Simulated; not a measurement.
Reactions of C4H7Ga (`C#C[CH2][GaH][CH3]`).

Calculated with an electronic-structure code (gas phase, PBE0-D4/def2-TZVP geometries, no zero-point term in ΔE). CBS: MP2 limit from def2 TZ/QZ plus the TZ coupled-cluster correction, frozen cores. This one scheme is used for every species. Functionals use def2-TZVPP. For As, Ga outer-core shells are correlated without core-valence functions, which leaves a few kJ/mol of doubt a bond. Scalar relativity is left out up to krypton. Each species was taken in one conformer, which may not be the lowest. Close contacts that the SMILES don't draw, and that count in the energies: O···Ga 2.20 Å in `[CH3][GaH][O]CO`.

| reaction | r2SCAN-D4 (kcal/mol) | B2PLYP (kcal/mol) | CCSD/CBS(def2) (kcal/mol) | HF/CBS(def2) (kcal/mol) | CCSD(T)/CBS(def2) (kcal/mol) |
| --- | --- | --- | --- | --- | --- |
| `C#C[CH2][GaH][CH3]` + CH₃OH → `C[O][GaH][CH3]` + `C#CC` | -18.6 | -19.3 | -17.4 | -20.2 | -17.3 |
| `C#C[CH2][GaH][CH3]` + `OCO` → `[CH3][GaH][O]CO` + `C#CC` | -21.1 | -20.5 | -19.5 | -21.3 | -19.8 |
| `C#C[CH2][GaH][CH3]` + `N[AsH][SiH3]` → `C#CN[AsH][SiH3]` + `[CH3][GaH][CH3]` | 8.0 | 8.2 | 10.3 | 8.8 | 10.2 |
| `C#C[CH2][GaH][CH3]` + `N=C[SiH3]` → `[CH3][GaH]/[N]=C\[SiH3]` + `C#CC` | -10.8 | -10.7 | -8.8 | -9.9 | -9.1 |

Largest T1 diagnostic: 0.015, for `[CH3][GaH]/[N]=C\[SiH3]`.

Wall-clock times of runs on species here (6 to 13 atoms): PBE0-D4/def2-TZVPP single point (11 runs), 0.75 to 6 s each on 2 to 4 threads, plus one NVIDIA H100 GPU for one of the runs; PBE0-D4/def2-TZVP vibrational analysis (9 runs), 21 s to 5.2 min each on 2 to 4 threads. They ran on various AMD EPYC and Arm Neoverse processors (where recorded). Some hosts and some GPUs were shared, and the program was a development build.
